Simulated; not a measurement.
Results of a calculation; reference values are marked as such.
Correlation energies from several functionals, in hartree. Species: Hg [Hg]; Be [He] 2s2; Rb [Kr] 5s1; Ne [Ne]. Code: a radial shooting solver on a logarithmic mesh with Libxc functionals. Model: non-relativistic Kohn-Sham, PBE, spin-polarised, spherical densities, point nucleus. Every spin shell is full or empty, so the densities are truly spherical. Functionals are evaluated on that one density, not self-consistently.

PW92: Hg -8.3220; Be -0.22437; Rb -3.3448; Ne -0.74030
PZ: Hg -8.3288; Be -0.22410; Rb -3.3428; Ne -0.73766
Wigner: Hg -4.3261; Be -0.18369; Rb -1.9277; Ne -0.51481
PBE: Hg -4.9026; Be -0.085423; Rb -1.7989; Ne -0.34699
PBEsol: Hg -5.4878; Be -0.10441; Rb -2.0551; Ne -0.40839
P86: Hg -5.5101; Be -0.093238; Rb -2.0494; Ne -0.38520
revTPSS: Hg -4.9440; Be -0.092460; Rb -1.8280; Ne -0.36123
SCAN: Hg -4.9442; Be -0.083414; Rb -1.7982; Ne -0.34404
B95: Hg -6.0735; Be -0.092817; Rb -2.1632; Ne -0.38777
Tao-Mo: Hg -4.7931; Be -0.064375; Rb -1.7194; Ne -0.31120

Run times: 4 timed runs behind this needed 0.08 to 0.31 s of wall time each, on one thread (processor not recorded).
